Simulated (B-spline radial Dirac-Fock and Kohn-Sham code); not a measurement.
# The K (1s) hole of astatine ions: width and yield against charge

Calculated with a radial atomic solver, using a relativistic independent-particle model: LDA orbitals of the hole state, radiative multipoles to third order, Auger rates from the Coulomb interaction with a continuum orbital, Dirac-Fock energies. Tabulated ground configurations, configuration averages; single configurations, so decays that open only by mixing (as 1s 2s² with 1s 2p² in Be-like ions) are missing and such tiny yields are far too low.

```csv
ion,configuration,radiative (eV),non-radiative (eV),yield
At,[Xe] 4f14 5d10 6s2 6p5,65.9,1.83,0.973
At⁺,[Xe] 4f14 5d10 6s2 6p4,65.9,1.83,0.973
At²⁺,[Xe] 4f14 5d10 6s2 6p3,65.9,1.83,0.973
At³⁺,[Xe] 4f14 5d10 6s2 6p2,65.9,1.83,0.973
At⁴⁺,[Xe] 4f14 5d10 6s2 6p1,65.9,1.82,0.973
At⁵⁺,[Xe] 4f14 5d10 6s2,65.8,1.82,0.973
At⁶⁺,[Xe] 4f14 5d10 6s1,65.8,1.82,0.973
At⁷⁺,[Xe] 4f14 5d10,65.8,1.82,0.973
```
